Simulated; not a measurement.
Input file for the program: R-PBE/cc-pVTZ on FGaH4O (SMILES O.[F][GaH2]), a point of a bond scan (R = 0.974 Å).

Input:
```yaml
crystal:
  periodic: [false, false, false]
  atoms:
    - {symbol: Ga, position_ang: [0.35456496, -0.41925866, -0.04569609]}
    - {symbol: H, position_ang: [0.62777610, -1.19264869, 1.27827245]}
    - {symbol: H, position_ang: [1.26663665, -0.18702205, -1.29555498]}
    - {symbol: F, position_ang: [-1.41404782, -0.28321277, -0.43270988]}
    - {symbol: O, position_ang: [0.03842161, 1.62799176, 0.61154418]}
    - {symbol: H, position_ang: [-0.90847460, 1.59971507, 0.38587673]}
    - {symbol: H, position_ang: [0.44160570, 2.30195500, 0.05002015]}
basis:
  gaussian:
    orbitals: cc-pVTZ
    pivot_positions_ang: [[0.35456496, -0.41925866, -0.04569609], [0.62777610, -1.19264869, 1.27827245], [1.26663665, -0.18702205, -1.29555498], [-1.41404782, -0.28321277, -0.43270988], [0.03842161, 1.62799176, 0.61154418], [-0.90847460, 1.59971507, 0.38587673], [0.44160570, 2.30195500, 0.05002015]]
hamiltonian:
  xc: {name: PBE}
scf: {lower_state_search: off}
output: {orbitals: {seedname: ./end}}
```

The head of its log:

```
WARN dft: RAYON_NUM_THREADS=1 ignored (pool sized by the plan → 1); use --threads N
Functional definition: PBE
these checks for a lower state are left out or cut short: stability, starts, cluster_reference, orbital_swaps, neighbouring_geometries, increment
integrals: 0.06 GiB planned
916 factors; their error is unknown
mean field: 0.50 GiB planned
mean field evaluation 1: about -57191.1514 eV, gradient 7.2e1 eV
mean field evaluation 2: about -57161.2834 eV, gradient 1.5e2 eV
```

**Question.** What total energy does the run end on?

**Answer.** -2102.0065 hartree.
